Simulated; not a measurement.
## Relaxing a trial structure of C2H2GaSn+

The starting geometry of this gas-phase singlet was optimised with GFN2-xTB.

```xyz
6

C    -2.0156   -0.3783    0.8494
C    -1.6922    0.5950   -0.0399
Ga   -1.1456   -1.6238    2.5854
Sn   -0.0916    1.9046   -0.6840
H    -3.0541   -0.7425    0.7519
H    -2.4967    0.9257   -0.7703
```

**Question.** Where would you expect an optimisation with r2SCAN-D4/def2-SVP to take it?

**Answer.** A new bond forms, giving a structure given below by its coordinates. Distances that change by over a tenth: C1–Ga3 (2.31 → 1.96 Å). Contacts that close: Ga3–Sn4 (4.92 → 2.77 Å).

The energy falls by 1.03 eV over 15 steps:

| step | E − E(last) (eV) |
| --- | --- |
| 1 | 1.030 |
| 3 | 0.833 |
| 4 | 0.779 |
| 6 | 0.568 |
| 7 | 0.365 |
| 9 | 0.039 |
| 10 | 0.036 |
| 12 | 0.001 |
| 13 | 0.000 |
| 15 | 0.000 |

Final geometry (Å):

```xyz
6

C    -2.3856   -0.5159    0.8221
C    -1.8451    0.4492    0.0458
Ga   -0.6575   -0.6256    1.7475
Sn    0.2373    1.3624    0.0454
H    -3.4019   -0.9261    0.7847
H    -2.4429    0.9367   -0.7530
```

Frequencies at the end are all real (lowest 157 cm⁻¹). Atoms past krypton carry core potentials, without spin–orbit terms. Run with an electronic-structure code, 76 s on 1 thread of Arm Neoverse V1, on a shared host.
